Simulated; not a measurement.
An input meant for C10H11BOs (charge 0, singlet).

```yaml
crystal:
  periodic: [false, false, false]
  atoms:
    - {symbol: Os, position_ang: [0.198336, -0.037830, 0.022775]}
    - {symbol: C, position_ang: [1.320566, -0.231781, 1.930727]}
    - {symbol: C, position_ang: [0.301001, -1.240712, 1.888429]}
    - {symbol: C, position_ang: [-0.967750, -0.579929, 1.812867]}
    - {symbol: C, position_ang: [-0.728233, 0.844724, 1.819243]}
    - {symbol: C, position_ang: [0.686139, 1.054768, 1.897995]}
    - {symbol: H, position_ang: [2.394917, -0.412122, 1.973709]}
    - {symbol: H, position_ang: [0.463873, -2.318240, 1.907227]}
    - {symbol: H, position_ang: [-1.943051, -1.064094, 1.777402]}
    - {symbol: H, position_ang: [-1.491496, 1.621483, 1.788141]}
    - {symbol: H, position_ang: [1.191760, 2.019952, 1.924215]}
    - {symbol: C, position_ang: [-0.806147, 0.159955, -1.881697]}
    - {symbol: B, position_ang: [-2.118899, 0.407853, -1.133920]}
    - {symbol: C, position_ang: [-0.162766, -1.146139, -1.825823]}
    - {symbol: C, position_ang: [1.249801, -0.962859, -1.705428]}
    - {symbol: C, position_ang: [1.518120, 0.449602, -1.700825]}
    - {symbol: C, position_ang: [0.271389, 1.138711, -1.818430]}
    - {symbol: H, position_ang: [-2.468310, 1.543494, -0.892685]}
    - {symbol: H, position_ang: [-2.859691, -0.521691, -0.894791]}
    - {symbol: H, position_ang: [-0.686899, -2.102358, -1.835915]}
    - {symbol: H, position_ang: [1.999143, -1.750672, -1.620074]}
    - {symbol: H, position_ang: [2.503969, 0.907343, -1.611210]}
    - {symbol: H, position_ang: [0.134229, 2.220543, -1.821922]}
basis:
  gaussian: {orbitals: def2-SVPD, fitting: {mean_field: def2-universal-jkfit}}
magnetization: {spin_polarized: true, initial_magnetization: 1}
hamiltonian: {xc: {name: rPW86-PBE}, dispersion: d3bj}
scf: {omitted_lower_state_checks: [starts]}
output: {forces: true}
```

```sh
$ dft run in.yaml --threads 2 --pin off --events-out ev --progress --plain --max-ram 32768MiB --backend cuda --devices 0, --max-vram 18GiB
```

It prints (some lines left out):

```
Error: a molecule whose nuclei and cores have a total charge of 92 cannot have a net charge of 0 together with 1 unpaired electrons
```

**Question.** What is wrong with this run?

**Answer.** The number of unpaired electrons doesn't fit the electron count. The program refused the input.

Timing: the calculation behind this (23 atoms in its input) lasted 0.05 s of wall time on one NVIDIA H100 GPU, with 2 threads of AMD EPYC 7R13. The host and GPU were shared, so the time is rough. The program was a development build.
